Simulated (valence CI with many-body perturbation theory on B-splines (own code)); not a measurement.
The numbers below are computed, except where a source is named.
## Level structure of Lv⁴³⁺

Method: valence CI with perturbative core correlation (CI+MBPT): five valence electrons over a frozen Dirac-Fock core [Xe] 4f14, radial functions for each j: 7 s, 7 p, 8 d, 6 f, 4 g, 1 h, with the one-electron correlation potential Σ1 (screened to all orders), the two-electron term Σ2, the three-electron term Σ3, Breit, model QED; selected single and double excitations, second order for the rest, scaled by the run's own slope (own B-spline code, finite nucleus).

The last digits are not significant, and no measured levels were compared; by estimate large intervals hold to a few tenths of a per cent, small ones and those within an open d or f shell to about a per cent. Among the levels kept, up to 270 cm⁻¹ of a level comes from second order outside the variational space, and about a tenth of that is noise between levels of different J, which matters for small intervals. The list stops below the first excitations out of the core. Only levels of the ground parity were solved; by the run's estimate the other parity begins above the list, which can be wrong where configurations are misplaced. The start configuration was taken from a lighter ion of the sequence.

Levels 1 to 27 of 27, with energies above the lowest level, (5d3/2^4 5d5/2) J=5/2. "Leading %" is the weight of the configuration and term that name the level; weights of strongly mixed levels are sums over their largest components and can fall short, so below about 35 % the name and the second component can differ from the true leading terms, or belong to a minority configuration. In the jj column 3d3/2^4 stands for four electrons in 3d with j = 3/2.

| No. | Configuration | Term | J | E (cm⁻¹) | Leading % | g | Leading jj |
| --- | --- | --- | --- | --- | --- | --- | --- |
| 1 | 5d⁵ | ²D | 5/2 | 0 | 28 | 1.232 | 5d3/2^4 5d5/2 (99 %) |
| 2 | 5d⁵ | ⁶S | 5/2 | 358130 | 29 | 1.325 | 5d3/2^3 5d5/2^2 (98 %) |
| 3 | 5d⁵ | ⁴G | 7/2 | 389560 | 29 | 1.176 | 5d3/2^3 5d5/2^2 (100 %) |
| 4 | 5d⁵ | ⁴D | 3/2 | 394140 | 37 | 1.118 | 5d3/2^3 5d5/2^2 (99 %) |
| 5 | 5d⁵ | ²H | 11/2 | 397660 | 47 | 1.094 | 5d3/2^3 5d5/2^2 (100 %) |
| 6 | 5d⁵ | ²G | 9/2 | 410430 | 37 | 1.132 | 5d3/2^3 5d5/2^2 (99 %) |
| 7 | 5d⁵ | ²D | 5/2 | 420390 | 41 | 1.122 | 5d3/2^3 5d5/2^2 (99 %) |
| 8 | 5d⁵ | ²F | 7/2 | 431380 | 40 | 1.057 | 5d3/2^3 5d5/2^2 (99 %) |
| 9 | 5d⁵ | ²S | 1/2 | 432660 | 37 | 1.702 | 5d3/2^3 5d5/2^2 (98 %) |
| 10 | 5d⁵ | ²D | 3/2 | 482550 | 67 | 0.813 | 5d3/2^3 5d5/2^2 (98 %) |
| 11 | 5d⁵ | ⁶S | 5/2 | 743880 | 40 | 1.351 | 5d3/2^2 5d5/2^3 (98 %) |
| 12 | 5d⁵ | ⁴D | 7/2 | 769890 | 52 | 1.213 | 5d3/2^2 5d5/2^3 (100 %) |
| 13 | 5d⁵ | ⁴G | 11/2 | 775060 | 51 | 1.099 | 5d3/2^2 5d5/2^3 (100 %) |
| 14 | 5d⁵ | ⁴G | 9/2 | 778420 | 65 | 1.147 | 5d3/2^2 5d5/2^3 (99 %) |
| 15 | 5d⁵ | ⁴D | 1/2 | 788050 | 79 | 0.413 | 5d3/2^2 5d5/2^3 (99 %) |
| 16 | 5d⁵ | ²I | 13/2 | 792730 | 100 | 1.072 | 5d3/2^2 5d5/2^3 (100 %) |
| 17 | 5d⁵ | ⁴P | 3/2 | 794830 | 54 | 1.160 | 5d3/2^2 5d5/2^3 (99 %) |
| 18 | 5d⁵ | ²F | 5/2 | 796710 | 42 | 1.020 | 5d3/2^2 5d5/2^3 (99 %) |
| 19 | 5d⁵ | ²H | 9/2 | 814750 | 52 | 1.108 | 5d3/2^2 5d5/2^3 (100 %) |
| 20 | 5d⁵ | ²G | 7/2 | 819790 | 61 | 0.988 | 5d3/2^2 5d5/2^3 (100 %) |
| 21 | 5d⁵ | ⁴F | 5/2 | 822790 | 66 | 1.057 | 5d3/2^2 5d5/2^3 (99 %) |
| 22 | 5d⁵ | ²D | 3/2 | 822870 | 81 | 0.872 | 5d3/2^2 5d5/2^3 (98 %) |
| 23 | 5d⁵ | ⁴P | 1/2 | 840070 | 51 | 1.738 | 5d3/2^2 5d5/2^3 (96 %) |
| 24 | 5d⁵ | ²G | 7/2 | 843730 | 49 | 1.032 | 5d3/2^2 5d5/2^3 (99 %) |
| 25 | 5d⁵ | ²G | 9/2 | 866750 | 81 | 1.105 | 5d3/2^2 5d5/2^3 (99 %) |
| 26 | 5d⁵ | ²P | 3/2 | 902190 | 74 | 1.183 | 5d3/2^2 5d5/2^3 (99 %) |
| 27 | 5d⁵ | ²D | 5/2 | 916820 | 83 | 1.180 | 5d3/2^2 5d5/2^3 (98 %) |

The ionisation energy to 5d⁴ ³P0 of the next ion comes out as 1650.4 eV. All 27 levels together are meant to be complete up to 1148600 cm⁻¹.

Time and hardware: the calculation behind this needed 2.8 min (wall time) on one thread of Arm Neoverse V1. The host was shared with other jobs, which can slow a run.
